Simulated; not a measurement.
Molecule: thiophen-3-amine, C4H5NS (charge 0, singlet). SMILES: Nc1ccsc1

Atoms: N1, C2, C3, C4, S5, C6, H7, H8, H9, H10, H11. Bonds: N1-C2, N1-H7, N1-H8, C2-C3, C2-C6, C3-C4, C3-H9, C4-S5, C4-H10, S5-C6, C6-H11.

Optimised bond lengths (Å) and angles (degrees) at several levels: HF/def2-TZVP with the program; SVWN5/def2-TZVP with the program; PBE/def2-TZVP with the program.

| coordinate | HF/def2-TZVP | SVWN5/def2-TZVP | PBE/def2-TZVP |
|---|---|---|---|
| N1-C2 | 1.395 | 1.379 | ? |
| N1-H7 | 0.995 | 1.017 | ? |
| N1-H8 | 0.995 | 1.017 | ? |
| C2-C3 | 1.436 | 1.418 | ? |
| C2-C6 | 1.347 | 1.375 | ? |
| C3-C4 | 1.342 | 1.364 | ? |
| C3-H9 | 1.073 | 1.093 | ? |
| C4-S5 | 1.708 | 1.695 | ? |
| C2-N1-H7 | 114.0 | 115.8 | ? |
| C2-N1-H8 | 113.7 | 115.3 | ? |
| H7-N1-H8 | 110.7 | 112.5 | ? |
| N1-C2-C3 | 121.6 | 122.8 | ? |
| N1-C2-C6 | 126.3 | 125.6 | ? |

Problem. Fill in the missing entries.

Solution. 
- N1-C2, PBE/def2-TZVP: 1.402
- N1-H7, PBE/def2-TZVP: 1.017
- N1-H8, PBE/def2-TZVP: 1.017
- C2-C3, PBE/def2-TZVP: 1.431
- C2-C6, PBE/def2-TZVP: 1.383
- C3-C4, PBE/def2-TZVP: 1.373
- C3-H9, PBE/def2-TZVP: 1.090
- C4-S5, PBE/def2-TZVP: 1.716
- C2-N1-H7, PBE/def2-TZVP: 114.0
- C2-N1-H8, PBE/def2-TZVP: 113.6
- H7-N1-H8, PBE/def2-TZVP: 110.5
- N1-C2-C3, PBE/def2-TZVP: 122.6
- N1-C2-C6, PBE/def2-TZVP: 125.5
